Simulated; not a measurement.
Starting geometry of a relaxation: PbH4, start shape: trigonal monopyramidal.

```xyz
5

Pb     0.0000     0.0000    -0.3414
H      0.0000     0.0000     1.3657
H      1.7071     0.0000    -0.3414
H     -0.8536     1.4784    -0.3414
H     -0.8536    -1.4784    -0.3414
```
Charge 0, spin multiplicity 1.

**Question.** Does this structure survive relaxation with CAM-B3LYP/def2-TZVP with def2 ECPs, restricted, and what comes out?

**Answer.** After 6 energy evaluations the energy has fallen by 17.7 kcal/mol and the intended bonds are there, in a shape that is tetrahedral. The end point (Td): minimum.

Final geometry:
```xyz
5

Pb     0.0000     0.0000     0.0001
H      0.0000     0.0000     1.7457
H      1.6457     0.0000    -0.5819
H     -0.8229     1.4252    -0.5819
H     -0.8229    -1.4252    -0.5819
```

Another start of this set ends 4.18 kcal/mol lower at this level (H2Pb + H2, closest contact Pb···H 2.57 Å; Cs). Spin–orbit coupling is left out, which matters for heavy atoms. Bonds are judged by distance (1.2 times the sum of covalent radii, 1.32 for bridging hydrogen, 1.5 where pieces are held stiffly; atoms across a flat four-ring of two O, N, S or halogen bridges, and doubly bridged s-block atoms, are not joined).
